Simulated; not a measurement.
`CC([SiH3])[SeH]` + `B1CN1` → `CN1BC1` + `[SiH3]C[SeH]`  (substitution at a C–C bond)

Calculated with an electronic-structure code (gas phase, PBE0-D4/def2-TZVP geometries, no zero-point term in ΔE). CCSD(T)/CBS is the MP2 limit (def2-TZVPP, def2-QZVPP) plus CCSD(T) − MP2 in def2-TZVPP, frozen cores. This one scheme is used for every species. Functionals use def2-TZVPP. For Se outer-core shells are correlated without core-valence functions, which leaves a few kJ/mol of doubt a bond. Scalar relativity is left out up to krypton. Each species was taken in one conformer, which may not be the lowest.

| species | PBE0-D4 energy (Eh) |
| --- | --- |
| `CC([SiH3])[SeH]` | -2771.60244 |
| `B1CN1` | -119.97823 |
| `CN1BC1` | -159.25552 |
| `[SiH3]C[SeH]` | -2732.32231 |

Q: Work out ΔE.

A: ΔE = (-159.25552) + (-2732.32231) − (-2771.60244) − (-119.97823) = 0.00284 Eh = +7.5 kJ/mol. CCSD(T)/CBS gives +12.3 kJ/mol.

Q: What do rigid-rotor, harmonic-oscillator terms from PBE0-D4/def2-TZVP frequencies (298.15 K, 1 bar) make of the CCSD(T)/CBS value? (An estimate is asked.)

A: the program gave: ΔZPE = +1.2 kJ/mol, ΔH = +13.0 kJ/mol, ΔS = 4 J/(mol·K), ΔG = +11.7 kJ/mol.

Largest T1 diagnostic among the species: 0.013.

From BLYP to BHLYP (50 % exact exchange), in def2-TZVPP and without D4, ΔE moves by +4.0 kJ/mol. Leaving LDA and LC-ωPBE aside and taking each functional with its dispersion term where it has one, the values, not all of them listed here, spread over 5.8 kJ/mol, from BLYP-D4 to ωB97M-V. LDA lies +4.7 kJ/mol from PBE without D4.

Wall-clock times of runs on species here (7 to 12 atoms): BLYP-D4/def2-TZVPP single point (4 runs), 0.9 to 2.7 s each on 2 to 4 threads; B97M-V/def2-TZVPP single point (4 runs), 2.5 to 14 s each on 2 to 4 threads; MP2/def2-QZVPP single point (3 runs), 23 to 27 s each on 2 to 4 threads; CCSD(T)/def2-QZVPP single point, 8.6 min on 2 threads. They ran on various Arm Neoverse and Intel Xeon processors. The hosts were shared, and the program was a development build.
